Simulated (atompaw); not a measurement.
**lead (Pb) PAW (atompaw): all-electron and pseudo phase curves**

Pb (Z = 82), PAW, made with atompaw 4.2.0.5 (PBE, scalar-relativistic). Core [Xe] 4f14 5d10, reference 6s1.75 6p2.25. Waves: 6s (bound): rc 2.75 bohr; 6s channel at -0.55 Ry: rc 1.65 bohr; 6p (bound): rc 2.75 bohr; 6p channel at 0.15 Ry: rc 2.75 bohr. Local part: bessel scheme, radius 2.10 bohr. Core correction: smooth core density matched at 1.95 bohr. Augmentation charge: sinc compensation charge, radius 2.50 bohr; PAW radius 2.75 bohr; waves and projectors: custom rrkj gramschmidtortho.

The phase is arctan(r·u′/u) with u = r·R(r), unwrapped; energies in Ry, scanned from -3 to 5 Ry. A pole is an energy at which the radial function vanishes at the test radius. The pseudo phase is shifted by a multiple of π to meet the all-electron one at the reference energy, and phase errors are pseudo minus all-electron; the curves can meet again beyond the range given. Levels narrower than the energy grid can be missing from the lists of poles.

```
channel  radius (bohr)  reference energy (Ry)  poles, all-electron  poles, pseudo  unbroken range about the reference energy with phases within 0.05 rad  phase error 1 Ry above the reference energy (rad)
      s           2.76                  -0.91                 0.07           0.07                                                              below 1.9                                             +0.002
      p           2.76                  -0.27                 1.62           1.62                                                              below 3.6                                             -0.000
```

Note: ghost state, extra bound levels that the all-electron valence spectrum of the same l lacks: s at -9.8 eV. A true bound ghost makes a file unfit for plane-wave use.

Phases in the p channel:

```json
{"E (Ry)": "-3.00", "all-electron": "1.329", "pseudo": "1.329"}
{"E (Ry)": "-2.76", "all-electron": "1.315", "pseudo": "1.315"}
{"E (Ry)": "-2.52", "all-electron": "1.298", "pseudo": "1.298"}
{"E (Ry)": "-2.28", "all-electron": "1.278", "pseudo": "1.278"}
{"E (Ry)": "-2.04", "all-electron": "1.252", "pseudo": "1.252"}
{"E (Ry)": "-1.80", "all-electron": "1.220", "pseudo": "1.220"}
{"E (Ry)": "-1.56", "all-electron": "1.177", "pseudo": "1.177"}
{"E (Ry)": "-1.32", "all-electron": "1.117", "pseudo": "1.116"}
{"E (Ry)": "-1.08", "all-electron": "1.026", "pseudo": "1.026"}
{"E (Ry)": "-0.84", "all-electron": "0.877", "pseudo": "0.877"}
{"E (Ry)": "-0.60", "all-electron": "0.605", "pseudo": "0.605"}
{"E (Ry)": "-0.36", "all-electron": "0.092", "pseudo": "0.092"}
{"E (Ry)": "-0.12", "all-electron": "-0.561", "pseudo": "-0.561"}
{"E (Ry)": "0.12", "all-electron": "-0.991", "pseudo": "-0.991"}
{"E (Ry)": "0.36", "all-electron": "-1.217", "pseudo": "-1.217"}
{"E (Ry)": "0.60", "all-electron": "-1.345", "pseudo": "-1.345"}
{"E (Ry)": "0.84", "all-electron": "-1.427", "pseudo": "-1.427"}
{"E (Ry)": "1.08", "all-electron": "-1.484", "pseudo": "-1.484"}
{"E (Ry)": "1.32", "all-electron": "-1.528", "pseudo": "-1.528"}
{"E (Ry)": "1.56", "all-electron": "-1.562", "pseudo": "-1.563"}
{"E (Ry)": "1.80", "all-electron": "-1.592", "pseudo": "-1.593"}
{"E (Ry)": "2.04", "all-electron": "-1.619", "pseudo": "-1.621"}
{"E (Ry)": "2.28", "all-electron": "-1.643", "pseudo": "-1.646"}
{"E (Ry)": "2.52", "all-electron": "-1.667", "pseudo": "-1.672"}
{"E (Ry)": "2.76", "all-electron": "-1.692", "pseudo": "-1.700"}
{"E (Ry)": "3.00", "all-electron": "-1.718", "pseudo": "-1.731"}
{"E (Ry)": "3.24", "all-electron": "-1.748", "pseudo": "-1.768"}
{"E (Ry)": "3.48", "all-electron": "-1.782", "pseudo": "-1.817"}
{"E (Ry)": "3.72", "all-electron": "-1.823", "pseudo": "-1.888"}
{"E (Ry)": "3.96", "all-electron": "-1.877", "pseudo": "-2.006"}
{"E (Ry)": "4.20", "all-electron": "-1.951", "pseudo": "-2.249"}
{"E (Ry)": "4.44", "all-electron": "-2.061", "pseudo": "-2.889"}
{"E (Ry)": "4.68", "all-electron": "-2.241", "pseudo": "-3.854"}
{"E (Ry)": "4.92", "all-electron": "-2.564", "pseudo": "-4.293"}
```

The atompaw run behind this needed 19 s on one thread (processor not recorded).
